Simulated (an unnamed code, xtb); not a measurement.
A geometry optimisation of CH2BClF with r2SCAN-D4/def2-SVP

The starting geometry of this gas-phase doublet has its atoms placed at random.

```yaml
atoms:
  - { symbol: C, position_ang: [-0.5507, -1.3339, 0.1698] }
  - { symbol: B, position_ang: [-1.1598, 0.0853, -1.4042] }
  - { symbol: Cl, position_ang: [0.9289, -0.0975, -1.6201] }
  - { symbol: F, position_ang: [1.9619, -0.6608, -0.0067] }
  - { symbol: H, position_ang: [-1.0789, -0.9712, -1.5469] }
  - { symbol: H, position_ang: [0.4781, -1.7862, 1.0284] }
```

Q: One run relaxed it with r2SCAN-D4/def2-SVP. What is a likely outcome?

A: It ends as `F[CH]BCl`. Distances that change by over a tenth: B2–Cl3 (2.11 → 1.76 Å), B2–H5 (1.07 → 1.20 Å). Contacts that close: C1–B2 (2.21 → 1.52 Å), C1–F4 (2.61 → 1.33 Å), C1–H6 (1.41 → 1.10 Å).

The energy falls by 12.26 eV over 18 steps:

```
step  E − E(last) (eV)
   1            12.262
   3             8.656
   5             6.287
   7             4.980
   9             2.225
  10             0.654
  12             0.058
  14             0.011
  16             0.000
  18             0.000
```

Final geometry (Å):

```yaml
atoms:
  - { symbol: C, position_ang: [0.3133, -1.1071, 0.1316] }
  - { symbol: B, position_ang: [-0.3072, -0.6106, -1.1651] }
  - { symbol: Cl, position_ang: [0.6288, 0.3992, -2.2563] }
  - { symbol: F, position_ang: [1.5566, -0.7997, 0.4728] }
  - { symbol: H, position_ang: [-1.4385, -0.9057, -1.4493] }
  - { symbol: H, position_ang: [-0.1735, -1.7403, 0.8865] }
```

From the same start GFN2-xTB reaches the same bonding as this run.

From so rough a start the end depends on the optimiser's path, so another program may land elsewhere. The end wasn't checked by frequencies. Open shells are spin-unrestricted. Run with the unnamed code, 39 s on 2 threads of Intel(R) Xeon(R) 6975P-C (Granite Rapids), on a shared host.
